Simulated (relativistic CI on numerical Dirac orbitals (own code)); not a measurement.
# Line list: Electric-dipole lines, Bh⁹⁰⁺

Method of calculation: Dirac-Coulomb-Breit CI, KLI orbitals optimised for each configuration, model QED, unscaled Slater integrals (own radial code, finite nucleus).

CI space (outside the closed core [Ne]): 3s²3p⁵, 3s²3p⁴3d, 3s3p⁶, 3s3p⁵3d, 3s3p⁴3d², 3p⁶3d, 3s²3p⁴4s, 3s²3p³3d4p, 3s²3p⁴4p, 3s3p⁴3d4s, 3p⁶4s, 3s²3p⁴4d, 3s²3p⁴4f, 3p⁶4p, 3s3p⁵4s, 3s3p⁵4p, 3p⁵3d4p, 3s3p⁵4d, 3s²3p⁴5s, 3s3p⁵4f, 3s²3p³4s4p, 3s²3p⁴5p, 3s²3p⁴5d, 3s²3p⁴5f, 3s²3p⁴5g, 3s3p⁴4s², 3s²3p⁴6s, 3s3p⁵5s, 3s²3p³3d², 3s²3p²3d³, 3s3p³3d³, 3s²3p²3d²4s, 3s²3p²3d²4p, 3s²3p²3d²4d, 3p⁵3d², 3p⁴3d³, 3p⁴3d²4s, 3p⁴3d²4p, 3p⁴3d²4d, 3s²3p³3d4s, 3s3p³3d²4s, 3s²3p²3d4s², 3s²3p²3d4s4p, 3s²3p²3d4s4d, 3p⁵3d4s, 3p⁴3d4s², 3p⁴3d4s4p, 3p⁴3d4s4d, 3s²3p³4s², 3s3p³3d4s², 3s²3p²4s²4p, 3s²3p²4s²4d, 3s²3p³4p², 3s²3p²3d4p², 3s3p³3d4p², 3s²3p²4s4p², 3s²3p²4p³, 3s²3p²4p²4d. Double excitations out of closed p, d and f shells are left out; levels of such configurations are missing from the list, as are those of other unlisted configurations, and high levels can miss mixing partners. These lack a partner that the ground configuration has and come out too high: 3s²3p⁴4f, 3s3p⁵4p, 3s3p⁵4d, 3s²3p⁴5s, 3s3p⁵4f.

```tsv
λ vac (Å)	Lower	Upper	A (s⁻¹)	E lower (10³ cm⁻¹)	E upper (10³ cm⁻¹)
4.4370	3s²3p³3d² ²F°5/2 [8]	3s²3p²3d³ ²D3/2 [161]	1.22e+14	6458.9	28996.4
4.4592	3s²3p³3d² ²G°7/2 [9]	3s²3p²3d³ ²F5/2 [160]	1.91e+14	6460.1	28885.8
4.4650	3s²3p³3d² ⁴G°9/2 [18]	3s²3p²3d³ ⁴D7/2 [262]	1.09e+14	9817.1	32213.4
4.4718	3s²3p³3d² ⁴F°7/2 [20]	3s²3p²3d³ ⁴D5/2 [266]	1.20e+14	9888.8	32251.4
4.4759	3s²3p³3d² ²G°9/2 [30]	3s²3p²3d³ ²F7/2 [284]	1.98e+14	10340.7	32682.4
4.4784	3s²3p³3d² ²H°11/2 [21]	3s²3p²3d³ ²G9/2 [272]	1.89e+14	10042.3	32371.9
4.4817	3s²3p⁴3d ²F7/2 [4]	3s²3p³3d² ²D°5/2 [95]	2.02e+14	3188.0	25501.1
4.4827	3s²3p³3d² ²F°7/2 [26]	3s²3p²3d³ ²D5/2 [275]	1.52e+14	10120.3	32428.2
4.4880	3s²3p⁴3d ²D3/2 [2]	3s²3p³3d² ⁴P°1/2 [92]	2.14e+14	3088.7	25370.2
4.4882	3s²3p³3d² ⁴G°11/2 [35]	3s²3p²3d³ ⁴F9/2 [400]	1.50e+14	13461.3	35741.8
4.4935	3s²3p⁴3d ⁴F9/2 [12]	3s²3p³3d² ⁴D°7/2 [159]	1.70e+14	6601.3	28855.7
4.4960	3s²3p³3d² ⁴G°9/2 [18]	3s²3p²3d³ ²G9/2 [252]	8.01e+13	9817.1	32059.3
4.4975	3s²3p⁴3d ⁴D5/2 [3]	3s²3p³3d² ⁴D°3/2 [93]	1.47e+14	3178.7	25413.1
4.4986	3s²3p³3d² ²F°7/2 [26]	3s²3p²3d³ ²F7/2 [270]	1.27e+14	10120.3	32349.7
4.4993	3s²3p⁴3d ²D3/2 [6]	3s²3p³3d² ²D°3/2 [98]	1.95e+14	3466.4	25692.0
4.5015	3s²3p⁴3d ²D5/2 [17]	3s²3p³3d² ²P°3/2 [170]	1.88e+14	7133.3	29348.0
4.5034	3s²3p³3d² ²G°9/2 [30]	3s²3p²3d³ ²G9/2 [280]	1.60e+14	10340.7	32546.1
4.5063	3s²3p⁴3d ²F7/2 [11]	3s²3p³3d² ²D°5/2 [156]	1.55e+14	6586.8	28777.9
4.5065	3s²3p³3d² ²H°11/2 [21]	3s²3p²3d³ ²H11/2 [264]	2.11e+14	10042.3	32232.4
4.5085	3s²3p³3d² ²P°3/2 [14]	3s²3p²3d³ ²D3/2 [161]	1.53e+14	6816.1	28996.4
4.5106	3s²3p⁵ ²P°3/2 [1]	3s²3p⁴3d ²P1/2 [69]	2.36e+14	0.0	22169.8
4.5203	3s²3p⁴3d ²F7/2 [4]	3s²3p³3d² ²F°7/2 [91]	1.60e+14	3188.0	25310.5
4.5221	3s²3p⁴3d ⁴D5/2 [3]	3s²3p³3d² ²D°5/2 [90]	8.13e+13	3178.7	25292.1
4.5301	3s²3p⁴3d ²D5/2 [17]	3s²3p³3d² ²F°7/2 [168]	1.18e+14	7133.3	29207.7
4.5306	3s²3p⁴3d ⁴F9/2 [12]	3s²3p³3d² ²G°9/2 [153]	7.69e+13	6601.3	28673.3
4.5307	3s²3p⁴3d ²F7/2 [11]	3s²3p³3d² ²F°7/2 [151]	8.94e+13	6586.8	28658.4
4.5423	3s²3p⁴3d ²D5/2 [15]	3s²3p³3d² ²F°7/2 [163]	1.01e+14	6993.5	29009.0
4.5461	3s²3p³3d² ⁴G°11/2 [35]	3s²3p²3d³ ⁴H13/2 [379]	9.93e+13	13461.3	35458.3
4.5510	3s²3p⁵ ²P°3/2 [1]	3s²3p⁴3d ²D3/2 [68]	9.24e+13	0.0	21973.2
4.5566	3s²3p³3d² ²G°7/2 [9]	3s²3p²3d³ ²G7/2 [135]	1.65e+14	6460.1	28406.5
4.5579	3s²3p⁴3d ⁴F9/2 [12]	3s²3p³3d² ²H°11/2 [145]	8.50e+13	6601.3	28541.4
4.5609	3s²3p⁴3d ⁴F9/2 [12]	3s²3p³3d² ²G°9/2 [144]	4.86e+13	6601.3	28526.9
4.5629	3s²3p⁵ ²P°3/2 [1]	3s²3p⁴3d ²D5/2 [67]	8.99e+13	0.0	21915.8
4.5631	3s²3p⁴3d ²F7/2 [11]	3s²3p³3d² ⁴F°9/2 [141]	6.40e+13	6586.8	28501.6
4.5718	3s²3p³3d² ²F°5/2 [8]	3s²3p²3d³ ⁴F5/2 [133]	1.02e+14	6458.9	28332.2
4.6033	3s²3p³3d² ⁴F°7/2 [20]	3s3p⁴3d² ⁴D7/2 [220]	8.28e+13	9888.8	31612.6
4.6134	3s²3p⁴3d ²D3/2 [2]	3s3p⁵3d ²D°3/2 [80]	5.62e+13	3088.7	24764.6
4.6413	3s²3p⁴3d ²D3/2 [2]	3s²3p³3d² ⁴G°5/2 [77]	4.62e+13	3088.7	24634.3
4.6536	3s²3p⁴3d ⁴D5/2 [3]	3s²3p³3d² ⁴H°7/2 [78]	3.91e+13	3178.7	24667.3
4.6667	3s²3p²3d³ ⁴F3/2 [19]	3s3p³3d³ ²F°5/2 [198]	1.06e+14	9878.5	31306.8
4.6680	3s²3p³3d² ²F°5/2 [8]	3s3p⁴3d² ²G7/2 [112]	5.17e+13	6458.9	27881.1
4.6922	3s²3p²3d³ ²H9/2 [37]	3s3p³3d³ ²H°11/2 [324]	9.88e+13	13509.7	34821.8
13.981	3s²3p⁴3d ²F7/2 [4]	3s²3p³3d² ²G°9/2 [30]	4.67e+12	3188.0	10340.7
14.019	3s²3p⁵ ²P°3/2 [1]	3s²3p⁴3d ²D5/2 [17]	5.39e+12	0.0	7133.3
14.088	3s²3p⁴3d ⁴D5/2 [3]	3s²3p³3d² ²G°7/2 [27]	4.09e+12	3178.7	10277.0
```

Terms are leading LS components. Brackets give the number of a level in order of energy, since labels repeat. The list gives strong lines, with weight on those to low levels, without lines whose two gauges differ by over a factor of 2.5, among the lowest 400 of 10092 levels, so that lines to higher ones, which can be the strongest, are missing. Levels whose partners in the same complex of configurations lie outside the list can be far off, and so can their lines. Rates are taken at the computed energies, electric ones in the length gauge.

At this charge energies of transitions that change n are usually good to better than 1 %, and those within a shell (Δn = 0) to a few per cent.

LS names give the leading component of a level, which can be under half, so a name can repeat, a term be missing and a line seem to break the LS rules.

Time and hardware: the run behind this took 14 s of wall time on one thread of Arm Neoverse V2. The host was shared with other jobs, which can slow a run.
